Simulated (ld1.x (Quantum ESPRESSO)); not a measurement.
# Po: RRKJ pseudisation with LDA (PZ), scalar-relativistic reference atom.

Input for ld1.x (Quantum ESPRESSO) 7.5:

```
&input
   title='Po', zed=84., rel=1, dft='PZ', iswitch=3,
   config='[Xe] 4f14 5d10 6s2 6p2 6d-2',
   nld=3, rlderiv=2.50, eminld=-5.0, emaxld=5.0, deld=0.02
 /
 &inputp
   pseudotype=2, tm=.false., lloc=0,
   nlcc=.true.,
   file_pseudopw='Po.UPF', file_wfcaegen='ae.wfc', file_wfcncgen='nc.wfc', file_beta='beta', file_chi='chi'
 /
3
6P  2  1   2.00   0.00  2.30  2.30  0.0
6D  3  2  -2.00   0.15  2.20  2.20  0.0
6S  1  0   2.00   0.00  1.35  1.35  0.0
 &test
   configts(1)='6s2 6p2'
 /
```

Command:

```bash
ld1.x < Po.in > Po.out
```

Output (shortened: banner, matrices, multipoles, cross overlaps and the repeated all-electron block are left out):

```
[... start of the log left out ...]
     s(3S/3S) =  1.000000  <r> =   0.1688  <r2> =    0.0326  r(max) =   0.1563
     s(3P/3P) =  1.000000  <r> =   0.1712  <r2> =    0.0340  r(max) =   0.1563
     s(4S/4S) =  1.000000  <r> =   0.3703  <r2> =    0.1547  r(max) =   0.3479
     s(4P/4P) =  1.000000  <r> =   0.3957  <r2> =    0.1778  r(max) =   0.3703
     s(3D/3D) =  1.000000  <r> =   0.1552  <r2> =    0.0282  r(max) =   0.1280
     s(5S/5S) =  1.000000  <r> =   0.8083  <r2> =    0.7315  r(max) =   0.7552
     s(5P/5P) =  1.000000  <r> =   0.9199  <r2> =    0.9530  r(max) =   0.8346
     s(4D/4D) =  1.000000  <r> =   0.4145  <r2> =    0.1981  r(max) =   0.3750
     s(4F/4F) =  1.000000  <r> =   0.4290  <r2> =    0.2190  r(max) =   0.3351
     s(5D/5D) =  1.000000  <r> =   1.1693  <r2> =    1.5724  r(max) =   0.9942
     s(6S/6S) =  1.000000  <r> =   1.9682  <r2> =    4.3378  r(max) =   1.7668
     s(6P/6P) =  1.000000  <r> =   2.4691  <r2> =    6.8513  r(max) =   2.1580

     ------------------------ End of All-electron run ------------------------

     --------------------- Generating NC pseudopotential ---------------------

      Generating local pot.: lloc=0, matching radius rcloc =   1.3500

      Computing core charge for nlcc:

       r > 1.68 : true rho core
       r < 1.68 : rho core = a sin(br)/r    a=   5.59  b=   1.61

      Integrated core pseudo-charge :   7.54

      Wfc   6P  rcut= 2.326  Estimated cut-off energy=       32.36 Ry
     l=   1 Node at 0.60301283
      This function has    1 nodes for 0 < r <    2.326

 %%%%%%%%%%%%%%%%%%%%%%%%%%%%%%%%%%%%%%%%%%%%%%%%%%%%%%%%%%%%%%%%%%%%%%%%%%%%%%
     Error in routine compute_phi (1):
     phi has nodes before r_c
 %%%%%%%%%%%%%%%%%%%%%%%%%%%%%%%%%%%%%%%%%%%%%%%%%%%%%%%%%%%%%%%%%%%%%%%%%%%%%%

     stopping ...
```

The run stopped because the RRKJ expansion in Bessel functions gave a pseudo-wave with a node inside its radius.

The run took about 0.13 s on one core of a shared server CPU.
